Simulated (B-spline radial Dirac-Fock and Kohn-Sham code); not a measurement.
X-ray scattering factor of Nd²¹⁺

System: Nd²¹⁺, [Kr] 4d3.

Model: relativistic Hartree-Fock (Dirac-Fock) wave functions, averaged over the configuration. Program: a radial atomic solver. f₀ is the Fourier transform of the spherical electron density, S the Waller-Hartree incoherent function, and s = sin θ/λ.

```
s (Å⁻¹)      f₀       S
      0  39.000   0.000
   0.04  38.932   0.062
   0.05  38.894   0.097
   0.07  38.794   0.190
   0.08  38.731   0.248
   0.11  38.494   0.464
   0.14  38.187   0.742
   0.17  37.812   1.078
   0.22  37.048   1.749
   0.27  36.131   2.536
   0.35  34.405   3.962
   0.44  32.207   5.688
   0.56  29.115   7.996
   0.71  25.418  10.695
   0.89  21.681  13.579
   1.13  18.028  16.823
   1.43  14.855  19.994
   1.81  11.702  23.077
    2.3   8.499  26.224
   2.91   6.161  29.183
   3.68   4.878  31.800
   4.66   3.891  34.006
    5.9   2.782  35.707
```

f₀ starts at the number of electrons, 39, and has fallen to half at s ≈ 1.03 Å⁻¹. The sum of ⟨r²⟩ over the electrons is 5.744 bohr².

Values without a named source are computed, but for edge energies of neutral atoms, which are taken from tables.
